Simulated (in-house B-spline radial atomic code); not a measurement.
Ionisation energies along the 92-electron series, configuration 1s2 2s2 2p6 3s2 3p6 3d10 4s2 4p6 4d10 4f14 5s2 5p6 5d10 5f5/2(6) 6s2 6p6, as differences of self-consistent energies. Dirac energy differences include first-order Breit, QED and recoil terms. NIST's values go from ground level to ground level; the uncertainty of those that are theory runs from under 0.1 % in few-electron ions to several per cent in heavy many-electron ones. Computed with a radial B-spline atomic code at the basis-set limit: Dirac-Hartree-Fock, jj configuration that fills j = l - 1/2 first, finite nuclei.

For ions that NIST doesn't list, the configuration is carried over from the isoelectronic series.

A number in brackets counts the electrons of a j subshell.

```json
{"ion": "Cn20+", "configuration after": "[Rn] 5f5/2(5)", "ionisation energy (eV)": "529.0", "IE/(q+1)² (eV)": "1.1996", "Breit and QED recoil part (eV)": "0.16173"}
{"ion": "Fl22+", "configuration after": "[Rn] 5f5/2(5)", "ionisation energy (eV)": "610.8", "IE/(q+1)² (eV)": "1.1546", "Breit and QED recoil part (eV)": "0.14007"}
{"ion": "Mc23+", "configuration after": "[Rn] 5f5/2(5)", "ionisation energy (eV)": "653.4", "IE/(q+1)² (eV)": "1.1344", "Breit and QED recoil part (eV)": "0.12707"}
{"ion": "Lv24+", "configuration after": "[Rn] 5f5/2(5)", "ionisation energy (eV)": "697.2", "IE/(q+1)² (eV)": "1.1154", "Breit and QED recoil part (eV)": "0.1125"}
{"ion": "Ts25+", "configuration after": "[Rn] 5f5/2(5)", "ionisation energy (eV)": "742.1", "IE/(q+1)² (eV)": "1.0977", "Breit and QED recoil part (eV)": "0.096343"}
{"ion": "Og26+", "configuration after": "[Rn] 5f5/2(5)", "ionisation energy (eV)": "788.1", "IE/(q+1)² (eV)": "1.0811", "Breit and QED recoil part (eV)": "0.078529"}
```

Timing: 12 timed runs behind this needed 0.88 to 1.8 s of wall time each (median 1.2 s), on one thread (processor not recorded).
